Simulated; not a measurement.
Reactions of `N#[C][GeH2][SH]`.

Program: an electronic-structure code. Geometries: PBE0-D4/def2-TZVP. ΔE: electronic, gas phase. CBS: MP2 limit from def2 TZ/QZ plus the TZ coupled-cluster correction, frozen cores. This one scheme is used for every species. Functionals use def2-TZVPP. For Ga, Ge outer-core shells are correlated without core-valence functions, which leaves a few kJ/mol of doubt a bond. Scalar relativity is left out up to krypton. One conformer a species, not always the lowest.

| reaction | CCSD(T)/CBS(def2) (kcal/mol) |
| --- | --- |
| `N#[C][GeH2][SH]` + SiH₄ → `[SiH3][GeH2][SH]` + `C#N` | ? |
| `N#[C][GeH2][SH]` + H–F → `[F][GeH2][SH]` + `C#N` | -8.8 |
| `N#[C][GeH2][SH]` + H₂S → `[SH][GeH2][SH]` + `C#N` | -6.2 |
| `N#[C][GeH2][SH]` + `CC#N` → `N#CCC#N` + `[SH][GeH3]` | 17.3 |
| `N#[C][GeH2][SH]` + `N#[C][GaH][OH]` → `N#[C][GeH2][C]#N` + `[OH][GaH][SH]` | ? |
| `N#[C][GeH2][SH]` + `[F][GeH]([F])[F]` → `N#[C][Ge]([F])([F])[F]` + `[SH][GeH3]` | 8.7 |

Problem. Fill in the missing values. (Estimate.)

Solution. Computed: `N#[C][GeH2][SH]` + SiH₄ → `[SiH3][GeH2][SH]` + `C#N`: +1.1 kcal/mol; `N#[C][GeH2][SH]` + `N#[C][GaH][OH]` → `N#[C][GeH2][C]#N` + `[OH][GaH][SH]`: -3.8 kcal/mol.

Largest T1 diagnostic: 0.015, for `N#[C][GaH][OH]`.

Wall times of runs on species here (2 to 9 atoms): PBE0-D4/def2-TZVPP single point (16 runs), 0.15 to 4.4 s each; PBE0-D4/def2-TZVP vibrational analysis (16 runs), 1.2 s to 2.8 min each. They ran on 2 to 4 threads of various AMD EPYC, Arm Neoverse and Intel Xeon processors (where recorded). Some hosts were shared, so the times are rough. The program was a development build.
